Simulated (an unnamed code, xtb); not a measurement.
## Relative energy of two isomers of C4H8Be

Structure a: `[BeH][CH]=C(C)C`, a singlet. Structure b: `[BeH]/[CH]=C\CC`, a singlet. Both are isolated molecules in the gas phase, relaxed with B3LYP/6-31G*; the shapes shown needn't be the lowest conformers.

a (Å):

```xyz
13

C     0.4827   -1.2379   -0.8083
C     0.9659   -0.0558   -0.3588
C     0.0687    1.0918    0.0483
C     2.4418    0.2373   -0.2184
Be   -1.1270   -1.6110   -0.9815
H    -2.4154   -1.9192   -1.1238
H     1.2555   -1.9721   -1.0645
H     0.2770    1.9880   -0.5528
H     0.2411    1.3750    1.0961
H    -0.9955    0.8529   -0.0637
H     3.0571   -0.6149   -0.5212
H     2.6947    0.4942    0.8202
H     2.7301    1.1054   -0.8282
```

b (Å):

```xyz
13

C    -0.5617   -0.6323   -1.4860
C     0.4193    0.2639   -1.2508
C     0.9549    0.6564    0.1016
C     2.4591    0.3697    0.2515
Be   -1.3824   -1.4732   -0.3048
H    -2.0445   -2.1533    0.6292
H    -0.7972   -0.7773   -2.5462
H     0.9144    0.7744   -2.0844
H     0.7847    1.7325    0.2583
H     0.3974    0.1368    0.8950
H     2.8270    0.7003    1.2292
H     2.6655   -0.7018    0.1528
H     3.0380    0.8930   -0.5189
```

Problem. Estimate E(b) − E(a) at the level CCSD(T)/def2-SVP + ΔMP2/def2-TZVPP.

Solution. Calculated at CCSD(T)/def2-SVP + ΔMP2/def2-TZVPP: E(b) − E(a) = +3.8 kcal/mol, so structure a lies lower.

Level by level:

```json
{"level": "GFN2-xTB", "geometry": "GFN2-xTB", "E(b) − E(a) (kcal/mol)": "+4.5", "departure from the last row (kcal/mol)": "+0.7", "job, with rough time for the two": "optimisation"}
{"level": "HF/STO-3G", "geometry": "GFN2-xTB", "E(b) − E(a) (kcal/mol)": "+4.2", "departure from the last row (kcal/mol)": "+0.4", "job, with rough time for the two": "single point, 0.24 s"}
{"level": "r2SCAN-D4/def2-SVP", "geometry": "GFN2-xTB", "E(b) − E(a) (kcal/mol)": "+5.0", "departure from the last row (kcal/mol)": "+1.2", "job, with rough time for the two": "single point, 3.1 s"}
{"level": "B3LYP/6-31G*", "geometry": "B3LYP/6-31G*", "E(b) − E(a) (kcal/mol)": "+4.1", "departure from the last row (kcal/mol)": "+0.3", "job, with rough time for the two": "optimisation, 33 s"}
{"level": "HF/def2-SVP", "geometry": "B3LYP/6-31G*", "E(b) − E(a) (kcal/mol)": "+3.1", "departure from the last row (kcal/mol)": "−0.7", "job, with rough time for the two": "part of the CCSD(T) run"}
{"level": "MP2/def2-SVP", "geometry": "B3LYP/6-31G*", "E(b) − E(a) (kcal/mol)": "+4.0", "departure from the last row (kcal/mol)": "+0.2", "job, with rough time for the two": "part of the CCSD(T) run"}
{"level": "CCSD(T)/def2-SVP", "geometry": "B3LYP/6-31G*", "E(b) − E(a) (kcal/mol)": "+3.7", "departure from the last row (kcal/mol)": "−0.1", "job, with rough time for the two": "single point"}
{"level": "CCSD(T)/def2-SVP + ΔMP2/def2-TZVPP", "geometry": "B3LYP/6-31G*", "E(b) − E(a) (kcal/mol)": "+3.8", "departure from the last row (kcal/mol)": "", "job, with rough time for the two": "single point, 30 s"}
```

As drawn, both hold the same kinds of bond in the same numbers. Structure a has 2 methyl groups, b 1.

The levels shown agree on the order. The largest departure from CCSD(T)/def2-SVP + ΔMP2/def2-TZVPP is that of r2SCAN-D4/def2-SVP, 1.2 kcal/mol. The last row adds to CCSD(T) the change of the MP2 difference between the two basis sets, here +0.1 kcal/mol.

With harmonic frequencies from B3LYP/6-31G* (ideal gas, rigid rotor, one conformer each, 200 K, 1 atm): on the last row, ΔE + ΔZPE = +4.2, ΔH = +4.2, ΔG = +4.1 kcal/mol.

The correlated steps freeze 4 core orbitals; the last core shell of Be is correlated, in a basis made for valence electrons. Mirror images aren't counted in ΔG. Run with the unnamed code, xtb 6.7.1; the last row on 2 threads of Arm Neoverse V2 on a shared host.
